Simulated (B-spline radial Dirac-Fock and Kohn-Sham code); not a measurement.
**Radiative decay of the M3 hole in Rn⁺**

System: radon as Rn⁺, [Xe] 4f14 5d10 6s1 6p6 (an excited configuration).

Level of theory: a relativistic independent-particle model: LDA orbitals of the hole state, radiative multipoles to third order, Auger rates from the Coulomb interaction with a continuum orbital, Dirac-Fock energies; a B-spline atomic structure program.

```csv
line,multipole,energy (eV),rate (s⁻¹),share (%)
M3-M4,E1,522.2,2.14e+11,0.156
M3-M5,E1,650.1,3.92e+12,2.86
M3-N1,E1,2438.4,2.08e+13,15.2
M3-N2,E2,2582.0,6.37e+10,0.0465
M3-N3,E2,2739.3,5.35e+10,0.0390
M3-N4,E1,2971.8,1.03e+13,7.55
M3-N5,E1,3001.1,7.90e+13,57.7
M3-N6,E2,3306.8,1.59e+11,0.116
M3-N7,E2,3313.6,9.42e+11,0.688
M3-O1,E1,–,4.91e+12,3.59
M3-O4,E1,3488.1,1.85e+12,1.35
M3-O5,E1,3492.6,1.43e+13,10.4
M3-P1,E1,3516.3,4.41e+11,0.322
```

The listed lines hold 100.0 % of the radiative rate. A dash stands for an energy that rests on an unreliable hole state. The radiative width is 0.0901 eV in the length form and 0.0895 eV in the velocity form; the two differ because the transition energies are not eigenvalue differences of the potential that gave the orbitals.

Values without a named source are computed, but for edge energies of neutral atoms, which are taken from tables.
